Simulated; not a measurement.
Values are calculated unless marked as measured or tabulated.
All-electron atom: No in [Rn] 5f14 7s2 (the NIST ground configuration).

Level of theory: non-relativistic Kohn-Sham, Slater X-alpha with alpha = 1.008, spin-unpolarised, spherical densities, point nucleus; relativity is left out, which matters for an element this heavy (a radial shooting solver on a logarithmic mesh with Libxc functionals).

Energy parts (hartree):
total: -33026.4162
kinetic: 33026.4162
electron-nucleus: -78230.8490
Hartree: 12931.5788
exchange: -753.5623

Orbitals (lengths in bohr, moments of r in powers of bohr; r(90%) holds 90 % of the orbital's charge):
orbital  occ.  eigenvalue (hartree)  r(90%)
1s          2             -4588.731  0.0263
2s          2             -815.3011  0.0943
2p          6             -792.4729  0.0836
3s          2             -213.0869   0.221
3p          6             -201.4767   0.213
3d         10             -179.6047   0.190
4s          2             -56.74449   0.451
4p          6             -51.13411   0.452
4d         10             -40.55786   0.452
4f         14             -25.68253   0.438
5s          2             -12.44448   0.897
5p          6             -10.10914   0.933
5d         10              -5.91956    1.03
5f         14              -0.86690    1.45
6s          2              -1.66113    2.07
6p          6              -1.01740    2.37
7s          2              -0.15586    6.12

The highest occupied level is 7s at -4.241 eV. The electron density at the nucleus is 7.7e+05 e/bohr^3. Virial ratio -V/T = 2.00000. The density falls to 0.001 e/bohr^3 at r = 5.22 bohr. Summed over all electrons, <r^2> = 90.18 bohr^2, which gives a Langevin (diamagnetic) susceptibility term of -71.4 x 10^-6 cm^3/mol.

Cost: the calculation behind this took 0.19 s of wall time on one thread (processor not recorded).
